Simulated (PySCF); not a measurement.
Species: 2-propylaniline, C9H13N.
SMILES with atom numbers: `[CH3:1][CH2:2][CH2:3][c:4]1[cH:5][cH:6][cH:7][cH:8][c:9]1[NH2:10]` (hydrogens: H11, H12, H13 on C1; H14, H15 on C2; H16, H17 on C3; H18 on C5; H19 on C6; H20 on C7; H21 on C8; H22, H23 on N10)

Cartesian coordinates in Å at the PBE0-D3(BJ)/def2-SVP level; atoms count from 1:
```
atom  x, y, z in Å
C1    -3.304   -0.099   -0.047
C2    -1.832   -0.221    0.309
C3    -0.909   -0.109   -0.907
C4     0.554   -0.183   -0.564
C5     1.282   -1.353   -0.789
C6     2.626   -1.469   -0.439
C7     3.263   -0.380    0.153
C8     2.564    0.799    0.383
C9     1.209    0.917    0.036
N10    0.516    2.083    0.320
H11   -3.945   -0.192    0.843
H12   -3.525    0.875   -0.514
H13   -3.611   -0.880   -0.761
H14   -1.639   -1.188    0.803
H15   -1.553    0.551    1.046
H16   -1.152   -0.912   -1.622
H17   -1.132    0.832   -1.446
H18    0.770   -2.199   -1.256
H19    3.168   -2.397   -0.629
H20    4.317   -0.444    0.435
H21    3.069    1.652    0.846
H22   -0.290    2.273   -0.261
H23    1.089    2.903    0.471
```

Method used: PBE0-D3(BJ)/def2-SVP geometry optimisation, gas phase (PySCF).

Take the most abundant isotopes and a rigid rotor. The values belong to one conformer with, in the numbering `[CH3:1][CH2:2][CH2:3][c:4]1[cH:5][cH:6][cH:7][cH:8][c:9]1[NH2:10]`, C1–C2–C3–C4 178°, C2–C3–C4–C5 103°.

Question: What are A, B and C (MHz)?

Answer: Ia = 196.22, Ib = 594.96, Ic = 744.77 u·Å²; 505379 MHz·u·Å²/I gives A = 2576, B = 849.4, C = 678.6 MHz.

Question: Classify the top.

Answer: An asymmetric top. Ray's parameter κ = (2B − A − C)/(A − C) = -0.820; −1 is the prolate and +1 the oblate limit.

Question: What does the inertial defect say?

Answer: Not planar: Δ = Ic − Ia − Ib = -46.41 u·Å². For a rigid frame Δ = −2 Σ m c², so Σ m c² = 23.20 u·Å² lies off the ab plane: 9.05 from hydrogen and 14.16 from heavier atoms. The atom farthest from that plane is 1.43 Å away.

Question: Give the other two planar moments, Paa and Pbb, and the rms extents of the mass along the axes.

Answer: Paa = Σ m a² = (Ib + Ic − Ia)/2 = 571.76 and Pbb = Σ m b² = (Ia + Ic − Ib)/2 = 173.01 u·Å². With the mass M = 135.10 u, the rms extents √(P/M) along a, b and c are 2.06, 1.13, 0.41 Å.

Question: Which types of transition are allowed, and where do some lines up to J = 2 fall?

Answer: The dipole components are |μa| = 0.78 D, |μb| = 1.37 D, |μc| = 0.86 D. The squared components, which scale the intensities, stand as 0.33 : 1.00 : 0.40 (a : b : c). Some lines, for components of 0.1 D or more:

```
type  branch         J(Ka,Kc)   MHz  lower level (cm⁻¹)
   a       Q  2(1,1) ← 2(1,2)   513               0.205
   b       R  2(0,2) ← 1(1,1)  1318               0.109
   a       R  1(0,1) ← 0(0,0)  1528               0.000
   c       Q  2(1,2) ← 2(0,2)  1567               0.153
   c       Q  1(1,1) ← 1(0,1)  1726               0.051
   b       Q  1(1,0) ← 1(0,1)  1897               0.051
   b       Q  2(1,1) ← 2(0,2)  2080               0.153
   a       R  2(0,2) ← 1(0,1)  3044               0.051
   a       R  2(1,1) ← 1(1,0)  3227               0.114
   b       R  1(1,1) ← 0(0,0)  3254               0.000
   c       R  1(1,0) ← 0(0,0)  3425               0.000
   b       R  2(1,2) ← 1(0,1)  4611               0.051
   c       R  2(1,1) ← 1(0,1)  5124               0.051
   c       Q  2(2,1) ← 2(1,1)  5179               0.222
   b       Q  2(2,0) ← 2(1,1)  5191               0.222
   b       Q  2(2,1) ← 2(1,2)  5691               0.205
   b       R  2(2,1) ← 1(1,0)  8405               0.114
   c       R  2(2,0) ← 1(1,0)  8417               0.114
   c       R  2(2,1) ← 1(1,1)  8576               0.109
   b       R  2(2,0) ← 1(1,1)  8588               0.109
```

Question: Estimate the classical rotational partition function at 25 K, 200 K and 298.15 K.

Answer: Point group C1, symmetry number σ = 1; q = (√π/σ)·√((kT/h)³/(ABC)), k/h = 20836.6 MHz/K: 17300 at 25 K, 391000 at 200 K, 712000 at 298.15 K.

Whether it is a minimum is left open (no frequencies). Constants of a rigid frame at the computed geometry: no zero-point averaging, no centrifugal distortion. A rigid rotor knows nothing of inversion at nitrogen or internal rotation, which can split or shift real lines. Quadrupole hyperfine structure (14N) is left out.

Run time: the PBE0-D3(BJ)/def2-SVP geometry optimisation behind this (23 atoms in its input) took 2.1 min of wall time on one thread of Arm Neoverse V1, with a peak memory of 0.99 GiB. The host was shared with other jobs, which can slow a run.
